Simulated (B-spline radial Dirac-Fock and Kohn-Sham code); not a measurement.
## The L3-M23M23 Auger spectrum of Hs³⁺

System: Hs³⁺ in the configuration 1s2 2s2 2p6 3s2 3p6 3d10 4s2 4p6 4d10 4f14 5s2 5p6 5d10 5f14 6s2 6p6 6d4 7s1 (predicted ground configuration).

Method: Dirac-Fock (average of configuration) total-energy differences with a finite nucleus, the Breit interaction including its frequency dependence, and self-energy and vacuum-polarisation corrections. Computed with a radial finite-basis atomic code. The two-hole levels come from diagonalising the Coulomb interaction among the jj configurations; intensities are independent-particle Coulomb rates. Kinetic energies are from the vacuum level. The model has no electron correlation. Open outer shells are spectators and are not coupled to the holes.

| kinetic energy (eV) | J | leading jj holes (weight) | leading LS term (weight) | intensity (%) |
| --- | --- | --- | --- | --- |
| 7196.2 | 0 | M2M2 (1.00) | ³P0 (0.66) | 0.2 |
| 9324.8 | 2 | M2M3 (1.00) | ¹D2 (0.67) | 35.3 |
| 9339.0 | 1 | M2M3 (1.00) | ³P1 (1.00) | 15.2 |
| 11418.1 | 0 | M3M3 (1.00) | ¹S0 (0.66) | 11.7 |
| 11448.1 | 2 | M3M3 (1.00) | ³P2 (0.67) | 37.6 |

The strongest line, by its leading LS label ³P2, lies at 11448.1 eV. The mean weight of the leading component is 1.00 in jj and 0.73 in LS coupling, so jj labels describe these levels better.
